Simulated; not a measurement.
A made-up structure of C$_{2}$H$_{5}$NSi, closed shell:

```
9
angstrom
N -1.0760 1.0737 -1.8991
Si -0.3484 0.3935 -0.6592
C 0.8872 0.0681 0.6324
C -0.3904 -0.9103 0.5832
H -0.7166 1.5707 -1.3628
H 1.8386 -0.4032 0.3993
H 0.9564 0.6925 1.5194
H -0.1666 -1.9425 0.3265
H -1.0478 -0.8478 1.4465
```

It is relaxed with PBE-D4/def2-SVP and then PBE0-D4/def2-TZVP. Atoms count as bonded within 1.22 times the sum of their covalent radii (H–H: 0.88 Å). The end point is not checked to be a true minimum.

Q: Does its bonding change? (Judge from chemistry; the calculation decides.)

A: By the calculation: Yes. Formed: none; broken: Si2–H5.

Where it ends: The first stage lowers the energy by 4.07 eV in 13 steps. It ends as C₂H₅NSi (N=[Si]1CC1):
```
9
angstrom
N -1.1247 1.1226 -1.7153
Si -0.3709 0.3897 -0.5220
C 0.8859 0.0161 0.7357
C -0.3737 -0.9828 0.6451
H -0.7221 1.9570 -2.1242
H 1.8427 -0.4223 0.4635
H 0.9556 0.5894 1.6566
H -0.1338 -1.9948 0.3297
H -1.0225 -0.9803 1.5172
```

For scale, one of the runs: PBE0-D4/def2-TZVP relaxation, 160 basis functions, launched by `dft run in.yaml --threads 2 --pin off --events-out ev --progress --plain --max-ram 4352MiB`. The run took about 32 s on 2 CPU threads of an Arm Neoverse V2 (shared host).
